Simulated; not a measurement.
Reactions of `BO[SiH2]S`.

Program: an electronic-structure code. Geometries: PBE0-D4/def2-TZVP. ΔE: electronic, gas phase. CCSD(T)/CBS adds triple-zeta CCSD(T) − MP2 to the extrapolated MP2 energy (def2 sets, frozen cores). This one scheme is used for every species. For Ge outer-core shells are correlated without core-valence functions, which leaves a few kJ/mol of doubt a bond. Scalar relativity is left out up to krypton. Each species was taken in one conformer, which may not be the lowest.

| reaction | CCSD/CBS(def2) (kJ/mol) | MP2/CBS(def2) (kJ/mol) | CCSD(T)/CBS(def2) (kJ/mol) |
| --- | --- | --- | --- |
| `BO[SiH2]S` + `N=C([SiH3])S` → `BSC(=N)[SiH3]` + `O[SiH2]S` | 39 | 32 | 35 |
| `BO[SiH2]S` + `CC(C)O[SiH3]` → `BOC(C)C` + `[SiH3]O[SiH2]S` | -34 | -35 | -35 |
| `BO[SiH2]S` + `[BH2][AlH][OH]` → `B[O][AlH][BH2]` + `O[SiH2]S` | -8 | -7 | -7 |
| `BO[SiH2]S` + `F[SiH](F)[SiH3]` → `B[Si](F)(F)[SiH3]` + `O[SiH2]S` | 163 | 169 | 163 |
| `BO[SiH2]S` + GeH₄ → `BO[SiH2][GeH3]` + H₂S | 53 | 60 | 53 |
| `BO[SiH2]S` + `O[SiH](F)F` → `F[SiH](F)O[SiH2]S` + `BO` | -23 | -21 | -22 |

Largest T1 diagnostic: 0.015, for `BSC(=N)[SiH3]`.

Wall times of runs on species here (3 to 15 atoms): PBE0-D4/def2-TZVP relaxation (17 runs), 0.6 to 90 s each; PBE0-D4/def2-TZVP vibrational analysis (14 runs), 2.9 s to 4.1 min each. They ran on 2 to 4 threads of various AMD EPYC, Arm Neoverse and Intel Xeon processors (where recorded). Some hosts were shared, and the program was a development build.
